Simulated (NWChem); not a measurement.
```
                 SMILES    formula  geometry optimised at
-  --------------------  ---------  ---------------------
A                FB(S)S     BH2S2F          PBE0/def2-SVP
B  [Cl][In]([Cl])[GeH3]  InGeH3Cl2    PBE-D3(BJ)/def2-SVP
C               c1cscn1     C3H3NS          PBE0/def2-SVP
D         C[SiH2][SiH3]     CH8Si2          PBE0/def2-SVP
```

### Question
Rank by dipole moment, lowest first, as NWChem gives it at LC-BLYP (range parameter 0.33 per bohr)/def2-SVP; def2 core potentials past Kr. Flexible species stand in one conformer each, which need not be the lowest.

### Answer
D (0.86 D), C (1.64 D), A (2.34 D), B (3.90 D)
